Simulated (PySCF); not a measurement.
Compound: C5H6N2O2.
Atom-mapped SMILES: `[CH3:1][c:2]1[cH:3][nH:4][c:5]([C:6](=[O:7])[OH:8])[n:9]1`

NICS is the negative of the GIAO shielding at a point without a nucleus: at the ring centre (0) and 1 Å above and below it (1); zz is the component along the ring normal. Level: GIAO PBE0/pcSseg-1 (PySCF, non-relativistic, gas phase) on the GFN2-xTB geometry, one conformer.

Ring bond lengths (Å), with Mayer bond orders in brackets: C2–C3 1.381 (1.45), C3–N4 1.354 (1.18), N4–C5 1.364 (1.13), C5–N9 1.316 (1.49), N9–C2 1.350 (1.41).

Task: Give the NICS values of each ring in ppm.

Result: 
```csv
ring,type,NICS(0),"NICS(1), two faces","NICS(1)zz, two faces",rms pucker (Å),"centre to ring atoms, mean (Å)"
C2–C3–N4–C5–N9,5-membered ring with 2 N; formal bonds all aromatic,-12.6,-11.3 / -11.3,-29.0 / -29.0,0.00,1.15
```

Task: What do they say, and how far can they be read as aromaticity?

Result: 
- C2–C3–N4–C5–N9: mean NICS(1)zz -29.0 ppm, shielded. The ring is flat and has no four-coordinate atom; by the NICS criterion it is aromatic.

Task: And the bond-length index? Use HOMA with the parameters of Krygowski (1993).

Result: 
- C2–C3–N4–C5–N9: HOMA 0.96; the largest term is that of N4–C5, α(R − Ropt)² = 0.08. The geometric and the magnetic index point the same way.

Task: List the ring angles and the Hirshfeld charges of the ring atoms.

Result: 
- C2–C3–N4–C5–N9: C2 109.5° (+0.028 e), C3 106.2° (-0.025 e), N4 106.9° (-0.053 e), C5 111.0° (+0.059 e), N9 106.5° (-0.191 e); sum 540.0° against 540° for a flat convex ring.

Shape of the structure used: `[CH3:1][c:2]1[cH:3][nH:4][c:5]([C:6](=[O:7])[OH:8])[n:9]1`: N4–C5–C6–O7 0°, H–O8–C6–C5 180°.

The PBE0/pcSseg-1 NMR shielding run behind this (15 atoms in its input) took 23 s on one thread (processor not recorded).
